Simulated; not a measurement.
Species: Np IV. Configuration: [Rn] 5f4. All-electron calculation, scalar-relativistic Kohn-Sham, LDA (Slater exchange, Perdew-Wang correlation), spin-unpolarised, spherical densities, finite nucleus; Fermi nuclear charge, rms radius 5.7436 fm. Program: a radial shooting solver on a logarithmic mesh with Libxc functionals.

Radial electron density D(r) = 4 pi r^2 rho(r):

r (bohr),D(r) (e/bohr)
0.0006214,12.35
0.0007234,15.18
0.0008355,18.40
0.0009649,22.22
0.001123,27.00
0.001297,32.31
0.001498,38.46
0.001744,45.92
0.002014,53.92
0.002326,62.82
0.002708,73.06
0.003128,83.38
0.003612,94.01
0.004205,105.1
0.004856,114.9
0.005608,123.4
0.006529,130.1
0.00754,133.9
0.008708,134.7
0.01014,132.4
0.01171,128.0
0.01352,122.9
0.01574,118.9
0.01818,118.8
0.02099,124.2
0.02444,136.5
0.02823,152.6
0.0326,169.1
0.03795,181.1
0.04383,182.7
0.05062,174.0
0.05892,158.6
0.06805,147.0
0.07859,146.4
0.09149,158.6
0.1057,172.8
0.122,175.8
0.1421,159.0
0.1641,132.0
0.1895,111.8
0.2206,110.7
0.2547,122.3
0.2942,127.5
0.3425,112.8
0.3955,85.11
0.4568,59.55
0.5318,45.36
0.6142,41.34
0.7093,38.33
0.8257,31.77
0.9536,24.04
1.101,17.78
1.282,13.61
1.481,10.86
1.71,8.195
1.991,5.329
2.299,3.005
2.655,1.410
3.091,0.5085
3.57,0.1543
4.123,0.03703
4.799,0.006324
5.543,0.0009246

D(r) has 4 maxima, at r = 0.00843, 0.0418, 0.116, 0.287 bohr, and minima at 0.0171, 0.0737, 0.205 bohr, inside which lie 1.84, 10.84, 30.11 electrons.

Timing: the calculation behind this needed 2.1 s on one thread (processor not recorded).
